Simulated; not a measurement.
Reaction (ligand exchange at the In–C bond): `[CH3][In]([OH])[OH]` + H–F → `[OH][In]([OH])[F]` + CH₄

Gas-phase electronic energies from the program, PBE0-D4/def2-TZVP geometries. CBS: MP2 limit from def2 TZ/QZ plus the TZ coupled-cluster correction, frozen cores. This one scheme is used for every species. DFT in def2-TZVPP. Elements past krypton have def2 core potentials. For In outer-core shells are correlated without core-valence functions, which leaves a few kJ/mol of doubt a bond. One conformer a species, not always the lowest.

`[CH3][In]([OH])[OH]`:

```xyz
9

C     0.154   -1.021    1.287
In   -0.173    0.259   -0.381
O    -1.907    0.476   -1.314
O     1.117    1.455   -1.319
H     1.007   -1.671    1.091
H     0.364   -0.419    2.171
H    -0.735   -1.623    1.460
H    -1.832    1.104   -2.038
H     2.005    1.441   -0.957
```

H–F:

Z-matrix (Å, degrees):
```
F
H 1 0.920
```

`[OH][In]([OH])[F]`:

```xyz
6

O     1.633   -0.520   -0.007
In   -0.295   -0.148    0.103
O    -1.204    1.492   -0.461
F    -1.385   -1.568    0.852
H     1.841   -1.395    0.332
H    -0.590    2.139   -0.819
```

CH₄:

Z-matrix (Å, degrees):
```
C
H 1 1.090
H 1 1.090 2 109.5
H 1 1.090 2 109.5 3 -120.0
H 1 1.090 2 109.5 3 120.0
```

CCSD(T)/CBS gives -13.5 kcal/mol.

(1) Another level gave -13.5 kcal/mol. Which?
A. CCSD/def2-TZVPP
B. LDA (SPW92)/def2-TZVPP
C. revPBE/def2-TZVPP
D. HF/def2-TZVPP

Largest T1 diagnostic among the species: 0.017.

## Answers

(1) A. CCSD/def2-TZVPP -13.5, HF/def2-TZVPP -19.6, revPBE -16.6, LDA (SPW92) -11.5 kcal/mol.

From BLYP to BHLYP (50 % exact exchange), in def2-TZVPP and without D4, ΔE moves by +1.3 kcal/mol. In def2-TZVPP, CCSD(T) changes the Hartree–Fock value by +6.3 kcal/mol (the triples alone add +0.2 kcal/mol) and MP2 changes it by +7.4 kcal/mol. The D4 term adds +1.0 kcal/mol with B3LYP and +0.5 kcal/mol with PBE0; it sums over pairs of atoms, weighted by their polarisabilities, and B3LYP, whose exchange is more repulsive, gets the larger term.

B3LYP here is the variant with VWN-RPA as its local correlation; programs differ in this.

CCSD(T)/CBS has its own doubt, a few kJ/mol and more with outer-core shells, so smaller differences from it don't rank the levels.

Wall-clock times of runs on species here (2 to 9 atoms): PBE0-D4/def2-TZVPP single point (4 runs), 0.15 to 2.3 s each; PBE0-D4/def2-TZVP relaxation (4 runs), 0.76 to 68 s each; CCSD(T)/def2-TZVPP single point (4 runs), 0.25 s to 2 min each; PBE0-D4/def2-TZVP vibrational analysis (4 runs), 1.2 s to 1.9 min each. They ran on 2 to 4 threads (processor not recorded). The program was a development build.
